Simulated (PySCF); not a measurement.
## Nuclear repulsion and electron count by hand

System: H2P (SMILES [PH2]), doublet, geometry from GFN2-xTB. Level: PBE/6-311G** run with PySCF. Sums are taken with unrounded values, so a last digit can differ.

Coordinates (Å):

```
atom         x         y         z
----  --------  --------  --------
P1     0.00301  -0.00080   0.11435
H2    -0.02238   1.00221  -0.85064
H3    -0.02274  -0.99020  -0.86457
```

**Question.** Work out the nuclear repulsion energy and the numbers of alpha and beta electrons.

**Answer.** In atomic units each pair adds Z_i Z_j / r_ij, with r in bohr (1 bohr = 0.529177 Å).
| pair | r (Å) | r (bohr) | Z_i Z_j | term (Eh) |
|---|---|---|---|---|
| P1-H2 | 1.3921 | 2.6306 | 15 | 5.7020 |
| P1-H3 | 1.3921 | 2.6306 | 15 | 5.7020 |
| H2-H3 | 1.9925 | 3.7652 | 1 | 0.2656 |
The sum is 11.6697 Eh; PySCF gives 11.6697 Eh. The atomic numbers add up to 17, so at charge +0 there are 17 electrons; multiplicity 2 means 1 unpaired, so 9 alpha and 8 beta.
